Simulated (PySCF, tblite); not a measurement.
Isomers of C6H13PS, one GFN2-xTB conformer each. Single-point energies are computed at PBE0/pcSseg-1 (PySCF, gas phase, no added dispersion term), electronic only.

Problem. Rank them by PBE0/pcSseg-1 energy, lowest first (kcal/mol).
A. `[CH2:1]=[CH:2][P@@:3]([CH3:4])(=[S:5])[CH:6]([CH3:7])[CH3:8]` with C1–C2–P3–C4 -127°, C2–P3–C6–C7 -68°
B. `[CH3:1][C@@H:2]1[CH2:3][CH2:4][CH2:5][P@@:6]1([CH3:7])=[S:8]` with C1–C2–C3–C4 -167°, C2–C3–C4–C5 51°, C3–C4–C5–P6 -34°, C4–C5–P6–C7 117°
C. `[CH3:1][C@@H:2]1[CH2:3][CH2:4][CH2:5][CH2:6][P@H:7]1=[S:8]` with C1–C2–C3–C4 179°, C2–C3–C4–C5 67°, C3–C4–C5–C6 -65°, C4–C5–C6–P7 58°
D. `[CH3:1][CH2:2][P@@:3]1(=[S:4])[C@H:5]([CH3:6])[C@@H:7]1[CH3:8]` with C1–C2–P3–S4 58°
E. `[CH3:1][CH:2]([CH3:3])[P@@H:4](=[S:5])[CH:6]1[CH2:7][CH2:8]1` with C1–C2–P4–S5 59°, C2–P4–C6–C7 -144°
F. `[CH2:1]=[CH:2][P@H:3](=[S:4])[C:5]([CH3:6])([CH3:7])[CH3:8]` with C1–C2–P3–S4 13°

Solution. B (0.0), C (4.7), A (20.9), D (28.5), F (29.8), E (30.0).

As drawn, the highest has a three-membered ring, which the lowest lacks. Neighbours under 2.5 kcal/mol apart (CC[P@@]1(=S)[C@H](C)[C@@H]1C and C=C[P@H](=S)C(C)(C)C; C=C[P@H](=S)C(C)(C)C and CC(C)[P@@H](=S)C1CC1) can change places with a better method, another conformer or zero-point energy. GFN2-xTB itself gives, in the same order: 2.4, 0.0, 31.6, 35.8, 30.1, 25.1. GFN2-xTB puts C[C@@H]1CCCC[P@H]1=S lowest instead; measured from each level's own lowest isomer, the values differ by up to 10.7 kcal/mol (C=C[P@@](C)(=S)C(C)C: 31.6 against 20.9).

Problem. Which frontier levels, dipoles and rotational constants go with these structures?

Solution. 
```json
{"SMILES": "C[C@@H]1CCC[P@@]1(C)=S", "HOMO (eV, PBE0/pcSseg-1)": "-6.21", "LUMO (eV)": "0.88", "dipole (D)": "5.03", "A, B, C (MHz)": "1822, 1230, 1031"}
{"SMILES": "C[C@@H]1CCCC[P@H]1=S", "HOMO (eV, PBE0/pcSseg-1)": "-6.39", "LUMO (eV)": "0.71", "dipole (D)": "5.07", "A, B, C (MHz)": "2102, 1173, 807.1"}
{"SMILES": "C=C[P@@](C)(=S)C(C)C", "HOMO (eV, PBE0/pcSseg-1)": "-6.40", "LUMO (eV)": "-0.63", "dipole (D)": "4.32", "A, B, C (MHz)": "1613, 1174, 1093"}
{"SMILES": "CC[P@@]1(=S)[C@H](C)[C@@H]1C", "HOMO (eV, PBE0/pcSseg-1)": "-6.13", "LUMO (eV)": "0.51", "dipole (D)": "4.37", "A, B, C (MHz)": "1790, 1100, 945.1"}
{"SMILES": "C=C[P@H](=S)C(C)(C)C", "HOMO (eV, PBE0/pcSseg-1)": "-6.51", "LUMO (eV)": "-0.85", "dipole (D)": "4.35", "A, B, C (MHz)": "1789, 1222, 913.7"}
{"SMILES": "CC(C)[P@@H](=S)C1CC1", "HOMO (eV, PBE0/pcSseg-1)": "-6.48", "LUMO (eV)": "0.71", "dipole (D)": "4.51", "A, B, C (MHz)": "1824, 1200, 809.2"}
```

Problem. What happens when harmonic zero-point energies from GFN2-xTB frequencies are added?

Solution. 
| SMILES | ZPE (kcal/mol) | electronic (kcal/mol) | with ZPE (kcal/mol) |
| --- | --- | --- | --- |
| C[C@@H]1CCC[P@@]1(C)=S | 111.4 | 0.0 | 0.0 |
| C[C@@H]1CCCC[P@H]1=S | 111.6 | 4.7 | 4.9 |
| C=C[P@@](C)(=S)C(C)C | 108.5 | 20.9 | 18.1 |
| CC[P@@]1(=S)[C@H](C)[C@@H]1C | 110.2 | 28.5 | 27.3 |
| C=C[P@H](=S)C(C)(C)C | 108.4 | 29.8 | 26.8 |
| CC(C)[P@@H](=S)C1CC1 | 109.6 | 30.0 | 28.2 |

The zero-point energies span 3.2 kcal/mol. The lowest isomer stays, but the order above it changes.

Problem. As an exercise, what shares would exp(−E/RT) give at 1000 K from these electronic energies alone (no entropy, no degeneracies)?

Solution. RT = 1.987 kcal/mol: C[C@@H]1CCC[P@@]1(C)=S 91.4 %, C[C@@H]1CCCC[P@H]1=S 8.6 %, C=C[P@@](C)(=S)C(C)C under 0.1 %, CC[P@@]1(=S)[C@H](C)[C@@H]1C under 0.1 %, C=C[P@H](=S)C(C)(C)C under 0.1 %, CC(C)[P@@H](=S)C1CC1 under 0.1 %.

Wall time of the runs with 21 atoms in the input, where recorded: PBE0/pcSseg-1 NMR shielding in PySCF (6 runs), 38 s to 2.5 min each. They ran on one thread of Arm Neoverse N1 or Arm Neoverse V1 (where recorded). Some hosts were shared, so the times are rough.
